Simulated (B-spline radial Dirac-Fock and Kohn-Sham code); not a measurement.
## Internal conversion coefficients of Pa at 2000 keV

Z = 91 (protactinium), transition energy 2000 keV. Model: a Dirac-Hartree-Slater potential of the neutral atom with a Latter tail (no hole, which puts coefficients of high multipoles low close above an edge), finite nucleus with surface currents. Program: an atomic code on a B-spline grid. Subshells that would emit electrons below 1 keV are left out, and so is internal pair formation.

```csv
subshell,electron energy (keV),E1,E2,E3,M1,M3
K,1887.40,0.000926,0.00236,0.00464,0.00468,0.0178
L1,1978.89,0.000135,0.000369,0.000784,0.000773,0.00323
L2,1979.69,9.63e-06,6.06e-05,0.000220,8.16e-05,0.000509
L3,1983.27,4.80e-06,9.66e-06,1.94e-05,4.69e-06,4.27e-05
M1,1994.63,3.14e-05,8.68e-05,0.000187,0.000183,0.000779
M2,1995.00,2.55e-06,1.63e-05,5.94e-05,2.19e-05,0.000138
M3,1995.83,1.33e-06,2.71e-06,5.49e-06,1.30e-06,1.24e-05
M4,1996.39,5.07e-09,1.72e-08,4.63e-08,5.39e-09,1.67e-07
M5,1996.56,1.49e-08,2.08e-08,3.29e-08,1.41e-08,2.79e-08
total,,0.00112,0.00294,0.00601,0.00582,0.0228
```

Task: For a pure E3 transition, what fraction of decays emits a photon?

Result: 1/(1 + α) = 0.994 with the total α = 0.00601; the total includes the outer subshells that are not listed, and pair formation is not counted.

Values without a named source are computed, but for edge energies of neutral atoms, which are taken from tables.
